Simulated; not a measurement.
Reactions of CH5GaS (`S[CH2][GaH2]`).

Computed with an electronic-structure code on PBE0-D4/def2-TZVP structures; ΔE is electronic, products minus reactants. CBS: MP2 limit from def2 TZ/QZ plus the TZ coupled-cluster correction, frozen cores. This one scheme is used for every species. DFT in def2-TZVPP. B3LYP here is the variant with VWN-RPA as its local correlation; programs differ in this. def2 core potentials past Kr. For Ga, Ge, Sb outer-core shells are correlated without core-valence functions, which leaves a few kJ/mol of doubt a bond. Scalar relativity is left out up to krypton. Each species was taken in one conformer, which may not be the lowest. Close contacts that the SMILES don't draw, and that count in the energies: Ga···S 2.62 Å in `S[CH2][GaH2]`.

```csv
reaction,PBE0-D4 (kJ/mol),B3LYP-D4 (kJ/mol),ωB97M-V (kJ/mol),r2SCAN-D4 (kJ/mol),CCSD(T)/CBS(def2) (kJ/mol)
`S[CH2][GaH2]` + CH₃NH₂ → `C[NH][GaH2]` + CH₃SH,-51,-61,-54,-53,-55
`S[CH2][GaH2]` + `[NH2][GeH3]` → `SC[NH][GeH3]` + `[GaH3]`,65,58,64,70,72
`S[CH2][GaH2]` + `NB1CS1` → `[GaH2][NH]B1CS1` + CH₃SH,-48,-57,-52,-48,-54
`S[CH2][GaH2]` + CH₃OH → `C[O][GaH2]` + CH₃SH,-61,-74,-67,-66,-63
`S[CH2][GaH2]` + stibine → `S[CH2][SbH2]` + `[GaH3]`,37,31,34,43,34
`S[CH2][GaH2]` + `CCN` → `CC[NH][GaH2]` + CH₃SH,-52,-63,-55,-54,-57
`S[CH2][GaH2]` + `C1CO1` → `[GaH2][CH]1CO1` + CH₃SH,21,15,18,24,21
```

Largest T1 diagnostic: 0.015, for `C[O][GaH2]`.

Wall times of runs on species here (4 to 12 atoms): PBE0-D4/def2-TZVPP single point (17 runs), 0.35 to 6 s each on 2 to 4 threads; PBE0-D4/def2-TZVP vibrational analysis (16 runs), 3.5 s to 5.7 min each on 2 to 4 threads, plus one NVIDIA H100 GPU for one of the runs. They ran on various AMD EPYC, Arm Neoverse and Intel Xeon processors (where recorded). Some hosts and some GPUs were shared, and the program was a development build.
